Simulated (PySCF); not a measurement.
These are TPSSh-D3(BJ)/def2-TZVP // PBE-D3(BJ)/def2-SVP in PySCF 2.14.0 values and carry that method's errors. Isolated molecules, 0 K electronic values unless said otherwise. 

Reference species: [Ti(CH3)3(Br)] (neutral, multiplicity 1).

```json
{
 "LUMO": "-2.68 eV",
 "HOMO": "-7.24 eV"
}
```

Changed species: [Ti(CH3)4] (0 of 4 CH3 replaced by Br; the reference has 1 of 4 CH3 replaced by Br).

Problem. Give the shifts of the LUMO and HOMO.

Solution. the LUMO increases by 0.69 eV, to -1.99 eV; the HOMO rises by 0.46 eV, to -6.78 eV.
